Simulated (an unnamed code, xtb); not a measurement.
# C4H3BrN2S: 10 structures ranked

10 gas-phase structures of C4H3BrN2S, from a drawn sample of its isomers (lower ones may exist). Each was relaxed with GFN2-xTB; where two conformers were screened, the lower at r2SCAN-D4/def2-SVP is listed:

A. `C=Cc1nsnc1Br`, a singlet
B. `Sc1cncnc1Br`, a singlet
C. `[H]/N=C/c1ncsc1Br`, a singlet
D. `C=Cc1nc(Br)ns1`, a singlet
E. `Br/C=C\c1cnsn1`, a singlet
F. `C=Nc1cnc(Br)s1`, a singlet
G. `C=Cc1nsc(Br)n1`, a singlet
H. `Sc1cnnc(Br)c1`, a singlet
I. `[H]/N=C\c1ncsc1Br`, a singlet
J. `Br/C=C/c1ncns1`, a singlet

Task: Estimate their order in r2SCAN-D4/def2-SVP energy at these geometries, lowest first.

Result: Calculated order at r2SCAN-D4/def2-SVP: B (0.000), J (0.611), I (0.653), G (0.712), D (0.726), C (0.780), E (0.971), F (1.001), A (1.010), H (1.082) eV. Less than 1 kcal/mol parts J and I; G and D; E and F; F and A, so the order within those pairs means little.

Energies above the lowest of each column, in eV; the last columns are at B3LYP-D3(BJ)/def2-SVP geometries and were run for some of them only (a dash: not run or not comparable):

| structure | GFN2-xTB | HF/STO-3G | r2SCAN-D4/def2-SVP | B3LYP-D3(BJ)/def2-SVP | CCSD(T)/def2-SVP + ΔMP2/def2-TZVPP |
| --- | --- | --- | --- | --- | --- |
| B | 0.000 | 0.000 | 0.000 | 0.000 | 0.000 |
| J | 0.391 | 0.662 | 0.611 | 0.656 | 0.296 |
| I | 0.934 | 0.634 | 0.653 | 0.665 | 0.366 |
| G | 0.546 | 0.640 | 0.712 | 0.741 | – |
| D | 0.403 | 0.654 | 0.726 | 0.761 | – |
| C | 0.982 | 0.797 | 0.780 | – | – |
| E | 0.662 | 1.030 | 0.971 | – | – |
| F | 0.836 | 0.917 | 1.001 | – | – |
| A | 0.603 | 0.913 | 1.010 | – | – |
| H | 0.825 | 0.685 | 1.082 | – | – |

Every level run on B puts it lowest or level with the lowest. Some further structures that were screened fall inside this span and aren't listed. Flexible structures stand in one conformer each, not always the lowest. Frequencies (GFN2-xTB) were run for B, I, J alone. The ΔMP2 step shifts differences by up to 0.235 eV, which makes them less sure. ΔMP2 is the change of the MP2 energy from the smaller to the larger basis.

Over these structures GFN2-xTB departs from r2SCAN-D4/def2-SVP by 0.179 eV on average once a common shift is removed. The r2SCAN-D4/def2-SVP energy: about 2.7 s on a shared host (unnamed code).

Hardware for the timed runs behind this: 4 threads of Arm Neoverse V1. The machines were shared, and the unnamed code was a development build.
